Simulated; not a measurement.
The numbers below are computed, except where a source is named.
Species: the plutonium ion Pu4+. Configuration: [Rn] 5f4 (the NIST ground configuration). Level of theory: scalar-relativistic Kohn-Sham, LDA (Slater exchange, Perdew-Zunger correlation), spin-polarised, spherical densities, finite nucleus; open shells are filled with parallel spins first (spin-orbit coupling, left out, can overturn this in heavy ions); Fermi nuclear charge, rms radius 5.8948 fm (a radial shooting solver on a logarithmic mesh with Libxc functionals).

Local quantities along the radius. ELF = 1/(1 + alpha^2) is the electron localisation function; alpha = (tau - tau_W)/tau_unif compares the Pauli kinetic energy density with that of the uniform gas (summed over spins); -r V(r) is the screened charge that the Kohn-Sham potential of spin up presents (atomic units). tau is taken from the large components.

r (bohr)     ELF    alpha  -r V(r)
0.0006209  1.000  0.01725    93.59
0.0008415  1.000  0.01927    93.44
0.001131   1.000  0.02209    93.24
0.001533   0.999  0.02643    92.97
0.002078   0.999  0.03323    92.60
0.002794   0.998  0.04417    92.11
0.003786   0.996  0.06416    91.45
0.005132   0.989   0.1033    90.59
0.006955   0.966   0.1884    89.46
0.00935    0.873   0.3810    88.04
0.01267    0.599   0.8177    86.19
0.01717    0.351    1.359    83.85
0.02309    0.408    1.204    81.02
0.03129    0.662   0.7151    77.43
0.04241    0.738   0.5966    73.08
0.05748    0.508   0.9840    67.92
0.07728    0.361    1.330    62.10
0.1047     0.636   0.7562    55.38
0.1419     0.641   0.7491    48.07
0.1908     0.311    1.489    40.61
0.2586     0.606   0.8064    32.90
0.3505     0.676   0.6931    25.73
0.4751     0.321    1.453    19.66
0.6387     0.561   0.8839    14.77
0.8656     0.562   0.8828    10.74
1.173      0.403    1.216    7.881
1.577      0.603   0.8116    6.139
2.138      0.539   0.9248    5.164
2.897      0.123    2.667    4.629
3.926      0.003    19.77    4.275
5.279      0.000    400.9    4.081

On this mesh the ELF has minima near r = 0.020, 0.077, 0.19, 0.48, 1.2 bohr, which separate the shells, and maxima near 0.042 (0.74), 0.12 (0.70), 0.30 (0.71), 0.74 (0.64), 1.8 (0.63).

Run time: the run behind this needed 0.32 s on one thread (processor not recorded).
